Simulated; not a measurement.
All-electron atom: Md LXVIII in [Ar] 3d10 4s2 4p4. Calculated with a radial shooting solver on a logarithmic mesh with Libxc functionals: Dirac Kohn-Sham, exchange-only PBE, spin-unpolarised, spherical densities, finite nucleus; open shells fill j = l - 1/2 first; Fermi nuclear charge, rms radius 5.89 fm (estimated from 0.836 A^(1/3) + 0.57 fm).

Spin-orbit splittings of the eigenvalues, e(l+1/2) - e(l-1/2), with zeta = 2 splitting/(2l+1) and mean radii in bohr:

shell	occ.	splitting (eV)	zeta (eV)	<r> j=l-1/2	<r> j=l+1/2
2p	6	6177	4118	0.03871	0.05019
3p	6	1513	1009	0.1169	0.1362
3d	10	293.4	117.4	0.1165	0.1220
4p	4	526.8	351.2	0.2443	0.2718

Cost: the calculation behind this took 0.11 s (wall time) on one thread (processor not recorded).
